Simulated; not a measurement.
The gradient vanishes at this geometry of C2H7NSi, reached from a start meant as C2H7NSi.

```xyz
11

H      1.6794     1.3554    -1.4603
N      2.0485     0.4332    -1.2670
C     -0.3948    -0.6171     0.4697
Si     1.2698    -0.6547    -0.3963
C     -1.1889     0.6874     0.3391
H      1.9491    -1.9531    -0.2091
H     -0.9717    -1.4670     0.0839
H     -0.2087    -0.8584     1.5238
H     -0.6354     1.5334     0.7508
H     -1.4070     0.9179    -0.7053
H     -2.1405     0.6230     0.8706
```
Charge 0, spin multiplicity 1.

Minimum or saddle, according to B3LYP (VWN5)/def2-TZVP, restricted as run?

Minimum. Vibrational wavenumbers (cm⁻¹): 87, 149, 203, 386, 391, 603 (the lowest ones). Another start of this set ends 1.39 kcal/mol lower at this level (the intended structure, SMILES [H]/N=C\[SiH2]C; C1).
